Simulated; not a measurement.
Program: an electronic-structure code. Geometries: PBE0-D4/def2-TZVP. ΔE: electronic, gas phase. CBS: MP2 limit from def2 TZ/QZ plus the TZ coupled-cluster correction, frozen cores. This one scheme is used for every species. Functionals use def2-TZVPP. HSE06 is defined as in plane-wave codes. For Ge outer-core shells are correlated without core-valence functions, which leaves a few kJ/mol of doubt a bond. Scalar relativity is left out up to krypton. Each species was taken in one conformer, which may not be the lowest.

Consider the substitution at a C–O bond: `CC[O][AlH2]` + `Cl[SiH2][NH][GeH3]` → `CC[N]([GeH3])[SiH2]Cl` + `[OH][AlH2]`.

```json
{"level": "revPBE-D4", "ΔE (kJ/mol)": "-19.5", "difference from CCSD(T)/CBS": "-0.3"}
{"level": "BLYP-D4", "ΔE (kJ/mol)": "-13.5", "difference from CCSD(T)/CBS": "5.7"}
{"level": "PBE0-D4", "ΔE (kJ/mol)": "-14.7", "difference from CCSD(T)/CBS": "4.5"}
{"level": "r2SCANh-D4", "ΔE (kJ/mol)": "-11.3", "difference from CCSD(T)/CBS": "7.9"}
{"level": "r2SCAN0-D4", "ΔE (kJ/mol)": "-11.7", "difference from CCSD(T)/CBS": "7.5"}
{"level": "CAM-B3LYP-D4", "ΔE (kJ/mol)": "-9.4", "difference from CCSD(T)/CBS": "9.8"}
{"level": "PBE-QIDH", "ΔE (kJ/mol)": "-14.5", "difference from CCSD(T)/CBS": "4.7"}
{"level": "revPBE", "ΔE (kJ/mol)": "-1.5", "difference from CCSD(T)/CBS": "17.7"}
{"level": "r2SCANh", "ΔE (kJ/mol)": "-8.4", "difference from CCSD(T)/CBS": "10.8"}
{"level": "r2SCAN0", "ΔE (kJ/mol)": "-8.5", "difference from CCSD(T)/CBS": "10.7"}
{"level": "HSE06", "ΔE (kJ/mol)": "-7.1", "difference from CCSD(T)/CBS": "12.1"}
{"level": "BHLYP", "ΔE (kJ/mol)": "0.8", "difference from CCSD(T)/CBS": "20.0"}
{"level": "CAM-B3LYP", "ΔE (kJ/mol)": "-1.3", "difference from CCSD(T)/CBS": "17.9"}
{"level": "HF/def2-QZVPP", "ΔE (kJ/mol)": "9.5", "difference from CCSD(T)/CBS": "28.7"}
{"level": "SCS-MP2/def2-QZVPP", "ΔE (kJ/mol)": "-17.7", "difference from CCSD(T)/CBS": "1.5"}
{"level": "HF/CBS(def2)", "ΔE (kJ/mol)": "9.6", "difference from CCSD(T)/CBS": "28.8"}
{"level": "CCSD(T)/CBS", "ΔE (kJ/mol)": "-19.2", "difference from CCSD(T)/CBS": "0"}
```

(1) What do rigid-rotor, harmonic-oscillator terms from PBE0-D4/def2-TZVP frequencies (298.15 K, 1 bar) make of the CCSD(T)/CBS value? (Estimate.)

Largest T1 diagnostic among the species: 0.012.

Results:

(1) The calculation gave: ΔZPE = -1.0 kJ/mol, ΔH = -20.1 kJ/mol, ΔS = -18 J/(mol·K), ΔG = -14.8 kJ/mol. Modes under 50 cm⁻¹ make the entropy rough.

The D4 term adds −13.1 kJ/mol with B3LYP and −7.6 kJ/mol with PBE0; it sums over pairs of atoms, weighted by their polarisabilities, and B3LYP, whose exchange is more repulsive, gets the larger term. Leaving LDA and LC-ωPBE aside and taking each functional with its dispersion term where it has one, the values, not all of them listed here, spread over 11.8 kJ/mol, from revPBE-D4 to B2PLYP. LDA lies −10.3 kJ/mol from PBE without D4. At CCSD(T), def2-SVP lies +5.2 kJ/mol from the extrapolated value and def2-TZVPP +1.5 kJ/mol.

B3LYP here is the variant with VWN-RPA as its local correlation; programs differ in this.

CCSD(T)/CBS has its own doubt, a few kJ/mol and more with outer-core shells, so smaller differences from it don't rank the levels.

Wall times of runs on species here (5 to 16 atoms): LC-wPBE/def2-TZVPP single point (3 runs), 0.86 to 2.9 s each on 2 to 4 threads, plus one NVIDIA H100 GPU for one of the runs; PBE-D4/def2-TZVPP single point (4 runs), 0.7 to 3.7 s each on 2 to 4 threads, plus one NVIDIA H100 GPU for one of the runs; CCSD(T)/def2-SVP single point (4 runs), 0.51 to 6 s each on 2 to 4 threads, plus one NVIDIA H100 GPU for one of the runs; r2SCANh-D4/def2-TZVPP single point (4 runs), 1.3 to 7.5 s each on 2 to 4 threads, plus one NVIDIA H100 GPU for one of the runs; CCSD(T)/def2-QZVPP single point, 30 s on 2 threads; PBE0-D4/def2-TZVP vibrational analysis (4 runs), 22 s to 3.3 min each on 2 to 4 threads, plus one NVIDIA H100 GPU for one of the runs. The processor was Arm Neoverse V1 (where recorded). Some hosts and some GPUs were shared with other jobs. The program was a development build.
